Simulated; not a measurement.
Reactions of `O=[CH][Ga]([OH])[OH]`.

Calculated with an electronic-structure code (gas phase, PBE0-D4/def2-TZVP geometries, no zero-point term in ΔE). CBS: MP2 limit from def2 TZ/QZ plus the TZ coupled-cluster correction, frozen cores. This one scheme is used for every species. Functionals use def2-TZVPP. B3LYP here is the variant with VWN-RPA as its local correlation; programs differ in this. def2 core potentials past Kr. For Ga, In outer-core shells are correlated without core-valence functions, which leaves a few kJ/mol of doubt a bond. Scalar relativity is left out up to krypton. Each species was taken in one conformer, which may not be the lowest.

```tsv
reaction	CCSD(T)/CBS(def2) (kJ/mol)
`O=[CH][Ga]([OH])[OH]` + `[InH3]` → `O=[CH][InH2]` + `[OH][GaH][OH]`	0
`O=[CH][Ga]([OH])[OH]` + H₂ → `[OH][GaH][OH]` + `C=O`	-43
`O=[CH][Ga]([OH])[OH]` + H₂S → `[OH][Ga]([OH])[SH]` + `C=O`	?
`O=[CH][Ga]([OH])[OH]` + `C=COB(O)Cl` → `O[B-]1(Cl)OC=CC=[O+]1` + `[OH][GaH][OH]`	-76
```

Fill in the missing values. (An estimate is asked.)

The program gave: `O=[CH][Ga]([OH])[OH]` + H₂S → `[OH][Ga]([OH])[SH]` + `C=O`: -108.9 kJ/mol.

Largest T1 diagnostic: 0.017, for `O=[CH][InH2]`.

Wall-clock times of runs on species here: PBE0-D4/def2-TZVP vibrational analysis (8 runs), 0.15 s to 2.8 min each. They ran on 2 to 8 threads of various AMD EPYC and Arm Neoverse processors (where recorded), plus one NVIDIA H100 GPU for one of the runs. Some shared hosts and GPUs; development build.
